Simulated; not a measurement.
Q: The mean radii <r> (bohr) of the occupied orbitals of an atom or ion are listed with their occupations. Calculated with a radial shooting solver on a logarithmic mesh with Libxc functionals: Dirac Kohn-Sham, LB94 model potential, spin-unpolarised, spherical densities, finite nucleus; Fermi nuclear charge, rms radius of each element as measured or else 0.836 A^(1/3) + 0.57 fm.

orbital  occ.      <r>
1s1/2       2  0.01455
2s1/2       2  0.06035
2p1/2       2  0.04908
2p3/2       4  0.05877
3s1/2       2   0.1566
3p1/2       2   0.1473
3p3/2       4   0.1646
3d3/2       4   0.1423
3d5/2       6   0.1474
4s1/2       2   0.3356
4p1/2       2   0.3332
4p3/2       4   0.3650
4d3/2       4   0.3586
4d5/2       6   0.3678
4f5/2       6   0.3466
4f7/2       3   0.3507

Name the element and its charge. Open shells, if any, fill j = l - 1/2 first.

A: Z = 88, radium, charge +33: Ra33+ in [Kr] 4d10 4f9. The 1s radius gives Z: for a bare nucleus <r> = (2 gamma + 1)/(2Z) with gamma = sqrt(1 - (Z/c)^2), 0.01439 bohr for Z = 88, and screening makes it slightly larger (0.01455 here). The occupations add up to 55, and the charge is Z minus that.

The calculation behind this took 0.14 s (wall time) on one thread (processor not recorded).
